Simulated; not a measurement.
The numbers below are computed, except where a source is named.
Correlation energies from several functionals, in hartree. Species: N [He] 2s2 2p3; S+ [Ne] 3s2 3p3; Rf4+ [Rn] 5f14. Level of theory: non-relativistic Kohn-Sham, PBE, spin-polarised, spherical densities, point nucleus (a radial shooting solver on a logarithmic mesh with Libxc functionals). Every spin shell is full or empty, so the densities are truly spherical. Functionals are evaluated on that one density, not self-consistently.

| functional | N | S+ | Rf4+ |
|---|---|---|---|
| PW92 | -0.42616 | -1.1567 | -11.044 |
| PZ | -0.42060 | -1.1512 | -11.058 |
| Wigner | -0.26713 | -0.69807 | -5.4703 |
| PBE | -0.17861 | -0.54127 | -6.6535 |
| PBEsol | -0.21466 | -0.63551 | -7.3985 |
| LYP | -0.19242 | -0.58857 | -5.6493 |
| P86 | -0.19573 | -0.61486 | -7.4388 |
| PW91 | -0.19689 | -0.59624 | -7.1181 |
| OP (B88) | -0.19313 | -0.56329 | -5.5863 |
| TPSS | -0.18346 | -0.54702 | -6.6501 |
| revTPSS | -0.19172 | -0.56135 | -6.6931 |
| B95 | -0.19051 | -0.62982 | -8.3555 |

Cost: 3 timed runs behind this took 0.09 to 0.3 s of wall time each, on one thread (processor not recorded).
